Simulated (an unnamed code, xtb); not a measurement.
Species: CuCl$_{2}$, net charge 0, doublet state. The spin state was set by rule; other spins were not relaxed. SMILES: [Cl][Cu][Cl]

Atoms: Cu1, Cl2, Cl3. Bonds: Cu1-Cl2, Cu1-Cl3.

Optimised bond lengths (Å) and angles (degrees) at several levels: GFN2-xTB with xtb; HF/def2-TZVP with the unnamed code; r2SCAN/def2-TZVP with the unnamed code. The unrestricted HF solution has its unpaired electron in a σg orbital (²Σg⁺), whereas the accepted ground state of the molecule is ²Πg.

| coordinate | GFN2-xTB | HF/def2-TZVP | r2SCAN/def2-TZVP |
|---|---|---|---|
| Cu1-Cl2 | 2.035 | 2.142 | … |
| Cl2-Cu1-Cl3 | 180.0 | 180.0 | … |

Task: Fill in the missing entries.

Result: 
- Cu1-Cl2, r2SCAN/def2-TZVP: 2.059
- Cl2-Cu1-Cl3, r2SCAN/def2-TZVP: 180.0
